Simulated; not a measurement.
Fl I, configuration [Rn] 5f14 6d10 7s2 7p2 (a chosen configuration; the ground configuration is not known).

Method: scalar-relativistic Kohn-Sham, LDA (Slater exchange, VWN5 correlation), spin-polarised, spherical densities, finite nucleus; open shells are filled with parallel spins first (spin-orbit coupling, left out, can overturn this in heavy ions); Fermi nuclear charge, rms radius 6.1 fm (estimated from 0.836 A^(1/3) + 0.57 fm); hard spherical wall at 1.5 bohr; computed with a radial shooting solver on a logarithmic mesh with Libxc functionals.

Energy parts (eV):
total: -1336175.18
kinetic: 1810929.77
electron-nucleus: -3622806.79
Hartree: 494726.93
exchange-correlation: -19025.10

Orbitals (lengths in bohr, moments of r in powers of bohr):
| orbital | occ. | eigenvalue (eV) | <r> | <1/r> | <r^4> | <r^2> |
|---|---|---|---|---|---|---|
| 1s up | 1 | -201436.2 | 0.009475 | 196.1 | 5.548e-08 | 0.0001320 |
| 1s down | 1 | -201435.7 | 0.009475 | 196.1 | 5.548e-08 | 0.0001320 |
| 2s up | 1 | -41194.45 | 0.03982 | 46.28 | 6.664e-06 | 0.001913 |
| 2s down | 1 | -41194.12 | 0.03982 | 46.28 | 6.664e-06 | 0.001913 |
| 2p up | 3 | -30490.12 | 0.04061 | 32.15 | 8.430e-06 | 0.002036 |
| 2p down | 3 | -30489.71 | 0.04061 | 32.15 | 8.430e-06 | 0.002036 |
| 3s up | 1 | -10930.64 | 0.1043 | 16.39 | 0.0002389 | 0.01252 |
| 3s down | 1 | -10930.30 | 0.1043 | 16.39 | 0.0002389 | 0.01252 |
| 3p up | 3 | -8084.106 | 0.1146 | 12.59 | 0.0003664 | 0.01529 |
| 3p down | 3 | -8083.763 | 0.1146 | 12.59 | 0.0003664 | 0.01529 |
| 3d up | 5 | -6416.558 | 0.1060 | 11.28 | 0.0002983 | 0.01312 |
| 3d down | 5 | -6416.232 | 0.1060 | 11.28 | 0.0002983 | 0.01312 |
| 4s up | 1 | -3002.941 | 0.2226 | 7.142 | 0.004469 | 0.05599 |
| 4s down | 1 | -3002.512 | 0.2226 | 7.142 | 0.004469 | 0.05599 |
| 4p up | 3 | -2084.822 | 0.2518 | 5.722 | 0.007490 | 0.07203 |
| 4p down | 3 | -2084.376 | 0.2518 | 5.722 | 0.007489 | 0.07202 |
| 4d up | 5 | -1452.580 | 0.2606 | 5.102 | 0.009186 | 0.07799 |
| 4d down | 5 | -1452.118 | 0.2606 | 5.102 | 0.009184 | 0.07798 |
| 4f up | 7 | -872.7777 | 0.2472 | 4.733 | 0.008348 | 0.07045 |
| 4f down | 7 | -872.3340 | 0.2472 | 4.733 | 0.008344 | 0.07044 |
| 5s up | 1 | -658.9868 | 0.4411 | 3.362 | 0.06599 | 0.2178 |
| 5s down | 1 | -658.2889 | 0.4411 | 3.362 | 0.06598 | 0.2178 |
| 5p up | 3 | -357.6057 | 0.5178 | 2.696 | 0.1282 | 0.3011 |
| 5p down | 3 | -356.9116 | 0.5177 | 2.696 | 0.1281 | 0.3010 |
| 5d up | 5 | -132.3703 | 0.5909 | 2.268 | 0.2257 | 0.3949 |
| 5d down | 5 | -131.6145 | 0.5907 | 2.269 | 0.2254 | 0.3947 |
| 6s up | 1 | -6.3867 | 0.8528 | 1.589 | 0.7894 | 0.7928 |
| 6s down | 1 | -5.4038 | 0.8528 | 1.589 | 0.7891 | 0.7927 |
| 5f up | 7 | 71.1672 | 0.6907 | 1.840 | 0.4195 | 0.5398 |
| 5f down | 7 | 72.0085 | 0.6904 | 1.841 | 0.4188 | 0.5394 |
| 6p up | 3 | 92.0754 | 0.9242 | 1.444 | 1.062 | 0.9298 |
| 6p down | 3 | 93.0281 | 0.9240 | 1.444 | 1.061 | 0.9294 |
| 6d up | 5 | 192.2533 | 0.9434 | 1.448 | 1.211 | 0.9836 |
| 6d down | 5 | 193.2153 | 0.9430 | 1.448 | 1.209 | 0.9829 |
| 6f up | 0 | 310.8260 | 0.9072 | 1.553 | 1.214 | 0.9465 |
| 6f down | 0 | 311.8328 | 0.9068 | 1.554 | 1.212 | 0.9458 |
| 7s up | 1 | 331.5308 | 0.9319 | 1.662 | 1.324 | 0.9896 |
| 7s down | 1 | 332.9248 | 0.9314 | 1.664 | 1.322 | 0.9887 |
| 7p up | 2 | 461.6553 | 0.9112 | 1.691 | 1.290 | 0.9595 |
| 7p down | 0 | 463.1810 | 0.9111 | 1.691 | 1.290 | 0.9594 |
| 7d up | 0 | 584.9012 | 0.8879 | 1.731 | 1.239 | 0.9251 |
| 7d down | 0 | 586.3645 | 0.8882 | 1.730 | 1.240 | 0.9256 |

The highest occupied level is 7p up at 461.66 eV. The configuration is held as typed, so some empty levels lie below it. The density falls to 0.001 e/bohr^3 at r = 1.49 bohr. Spin moment in Bohr magnetons: 2.

Cost: the calculation behind this took 0.35 s (wall time) on one thread (processor not recorded).
